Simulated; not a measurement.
Input file for the program: R-B3LYP-D3(BJ)/def2-SVP on As4S4 (SMILES S1[As]2S[As]3S[As]1[As]3S2).

Input:
```yaml
crystal:
  periodic: [false, false, false]
  atoms:
    - {symbol: As, position_ang: [-0.45800000, -1.51220000, -1.41340000]}
    - {symbol: S, position_ang: [-0.45100000, 0.62220000, -2.21050000]}
    - {symbol: S, position_ang: [1.60500000, -1.46190000, -0.51180000]}
    - {symbol: S, position_ang: [-1.86360000, -1.16230000, 0.30800000]}
    - {symbol: As, position_ang: [-1.37850000, 0.78130000, 1.32200000]}
    - {symbol: S, position_ang: [0.58110000, 0.37900000, 2.40760000]}
    - {symbol: As, position_ang: [0.05790000, 1.86190000, -0.46980000]}
    - {symbol: As, position_ang: [1.90710000, 0.49190000, 0.56800000]}
basis:
  gaussian:
    orbitals: def2-SVP
hamiltonian:
  xc: b3lyp
  dispersion: d3bj
relax: {f_tol: 0.001, max_steps: 120}
accuracy: high
scf: {lower_state_search: off}
```

Q: Give the final energy of this run.

A: -10535.1441 hartree.

Q: How many basis functions does it have, and what does it roughly cost on one machine?

A: 200 functions; around 7 core-minutes (rough).
